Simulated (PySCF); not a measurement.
Two species compared at the same levels of theory.

First species: C5H12O2Si2.
InChI=1S/C5H12O2Si2/c1-3-5-9(6,8)7-4-2/h3-4,6H,1-2,5H2,8H3/t9-/m0/s1

Second species: C7H10N2Si.
SMILES with atom numbers: `[CH2:1]=[CH:2][c:3]1[n:4][n:5][cH:6][c:7]([CH3:8])[c:9]1[SiH3:10]` (hydrogens: H11, H12 on C1; H13 on C2; H14 on C6; H15, H16, H17 on C8; H18, H19, H20 on Si10)

Levels: PBE0/pcSseg-1 for HOMO energy, LUMO energy and HOMO–LUMO gap. Geometries: GFN2-xTB. Each structure is a single optimised conformer of the isolated species, non-relativistic unless stated; the electronic structure was computed with PySCF and density fitting.

The conformers computed, where there is a choice (atom-mapped SMILES and torsion angles):
- `[CH2:1]=[CH:2][c:3]1[n:4][n:5][cH:6][c:7]([CH3:8])[c:9]1[SiH3:10]`: C1–C2–C3–N4 0°

The conformers of `C=CC[Si@@](O)([SiH3])OC=C` aren't listed.

Values for the first species:

- HOMO energy: -6.75 eV
- LUMO energy: -0.26 eV
- HOMO–LUMO gap: 6.49 eV

Q: Estimate the same properties for the second species, and the change in each.

A: 
```json
{"property": "HOMO energy", "first": "-6.75 eV", "second": "-6.48 eV", "second less first": "+0.27 eV"}
{"property": "LUMO energy", "first": "-0.26 eV", "second": "-1.62 eV", "second less first": "-1.36 eV"}
{"property": "HOMO–LUMO gap", "first": "6.49 eV", "second": "4.86 eV", "second less first": "-1.63 eV"}
```

Of two timed runs behind this (PBE0/pcSseg-1 NMR shielding; inputs of 20 to 21 atoms), the shorter needed 42 s of wall time and the longer 61 s, on one thread of Arm Neoverse V1 (where recorded). Some hosts were shared with other jobs, which can slow a run.
